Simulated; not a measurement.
Values are calculated unless marked as measured or tabulated.
All-electron atom: Cm4+ in [Rn] 5f6. Code: a radial shooting solver on a logarithmic mesh with Libxc functionals. Model: non-relativistic Kohn-Sham, revTPSS, spin-polarised, spherical densities, point nucleus; open shells are filled with parallel spins first (spin-orbit coupling, left out, can overturn this in heavy ions); meta-GGA in the generalised Kohn-Sham scheme; relativity is left out, which matters for an element this heavy.

Radial electron density D(r) = 4 pi r^2 rho(r):

```
   r/bohr * D(r) (the largest magnitude, 176, reaches the edge; | marks zero)
0.0008215 |*
 0.001113 |  *
 0.001497 |   *
 0.002029 |      *
  0.00275 |          *
 0.003697 |                *
  0.00501 |                       *
 0.006736 |                               *
 0.009129 |                                    *
  0.01227 |                                      *
  0.01663 |                                    *
  0.02236 |                                    *
  0.03031 |                                           *
  0.04108 |                                                     *
  0.05523 |                                                      *
  0.07485 |                                                *
   0.1006 |                                                   *
   0.1364 |                                                    *
   0.1834 |                                      *
   0.2485 |                                       *
   0.3341 |                                    *
   0.4528 |                 *
   0.6137 |             *
    0.825 |          *
    1.118 |    *
    1.503 |  *
    2.037 |*
    2.739 *
    3.712 *
    4.991 *
```

D(r) has 5 maxima, at r = 0.0118, 0.0486, 0.121, 0.282, 0.649 bohr, and minima at 0.0200, 0.0798, 0.210, 0.562 bohr, inside which lie 1.90, 11.42, 31.13, 62.35 electrons.

Run time: the run behind this took 0.36 s of wall time on one thread (processor not recorded).
